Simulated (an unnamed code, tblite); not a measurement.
Series Co(CO)4X: E(high spin) − E(low spin) (eV) at several levels, gas phase, relaxed structures; the unnamed code, xTB through tblite. Each state is relaxed at the level in the geometry column; the other columns are single points. xTB has no spin-polarisation term. Singlets are spin-restricted. Names give formal oxidation states. The structures are stationary points that may keep the symmetry of their start. Remarks come from the PBE and PBE0 runs and from stability tests at other levels; not every state was tested.

```json
{"species": "CoF(CO)4 (CoC4O4F)", "state": "triplet − singlet", "geometry": "r2SCAN-D4/def2-SVP", "GFN1-xTB": "2.21", "GFN2-xTB": "2.23", "r2SCAN-D4/def2-TZVP": "0.59", "PBE0-D4/def2-TZVP": "0.16", "remarks": "–"}
{"species": "CoH(CO)4 (C4HCoO4)", "state": "triplet − singlet", "geometry": "r2SCAN-D4/def2-SVP", "GFN1-xTB": "2.93", "GFN2-xTB": "2.57", "r2SCAN-D4/def2-TZVP": "2.06", "PBE0-D4/def2-TZVP": "1.74", "remarks": "–"}
{"species": "CoBr(CO)4 (CoC4BrO4)", "state": "triplet − singlet", "geometry": "PBE0-D4/def2-SVP", "GFN1-xTB": "2.29", "GFN2-xTB": "2.00", "r2SCAN-D4/def2-TZVP": "0.80", "PBE0-D4/def2-TZVP": "0.28", "remarks": "–"}
{"species": "CoCl(CO)4 (CoC4ClO4)", "state": "triplet − singlet", "geometry": "r2SCAN-D4/def2-SVP", "GFN1-xTB": "2.27", "GFN2-xTB": "2.08", "r2SCAN-D4/def2-TZVP": "0.72", "PBE0-D4/def2-TZVP": "0.27", "remarks": "–"}
{"species": "Co(CCH)(CO)4 (C6HCoO4)", "state": "triplet − singlet", "geometry": "PBE-D4/def2-SVP", "GFN1-xTB": "2.68", "GFN2-xTB": "2.45", "r2SCAN-D4/def2-TZVP": "1.46", "PBE0-D4/def2-TZVP": "1.19", "remarks": "–"}
{"species": "Co(PH2)(CO)4 (C4H2CoO4P)", "state": "triplet − singlet", "geometry": "r2SCAN-D4/def2-SVP", "GFN1-xTB": "2.43", "GFN2-xTB": "1.82", "r2SCAN-D4/def2-TZVP": "1.60", "PBE0-D4/def2-TZVP": "1.48", "remarks": "–"}
{"species": "Co(GeMe3)(CO)4 (C7H9CoGeO4)", "state": "triplet − singlet", "geometry": "r2SCAN-D4/def2-SVP", "GFN1-xTB": "2.73", "GFN2-xTB": "2.36", "r2SCAN-D4/def2-TZVP": "2.22", "PBE0-D4/def2-TZVP": "1.90", "remarks": "restricted SCF unstable in HF"}
```

Q: Estimate the column for PBE-D4/def2-TZVP.

A: CoF(CO)4 (CoC4O4F) 0.94; CoH(CO)4 (C4HCoO4) 2.30; CoBr(CO)4 (CoC4BrO4) 1.21; CoCl(CO)4 (CoC4ClO4) 1.10; Co(CCH)(CO)4 (C6HCoO4) 1.75; Co(PH2)(CO)4 (C4H2CoO4P) 1.78; Co(GeMe3)(CO)4 (C7H9CoGeO4) 2.40.

Over the 7 species that have every level, the mean is 2.51 at GFN1-xTB, 2.22 at GFN2-xTB, 1.64 at PBE-D4/def2-TZVP, 1.35 at r2SCAN-D4/def2-TZVP, 1.00 at PBE0-D4/def2-TZVP.

Time and hardware: r2SCAN-D4/def2-TZVP single point in the unnamed code (23 runs, 10 to 22 atoms), 3 s to 2.1 min each on 2 to 4 threads, plus one NVIDIA H100 GPU for 11 of the runs; PBE-D4/def2-SVP relaxation in the unnamed code (12 atoms), 13 s on one NVIDIA H100 GPU, with 2 threads; PBE0-D4/def2-SVP relaxation in the unnamed code (10 atoms), 28 s on 4 threads. The hosts and some GPUs were shared, and the unnamed code was a development build.
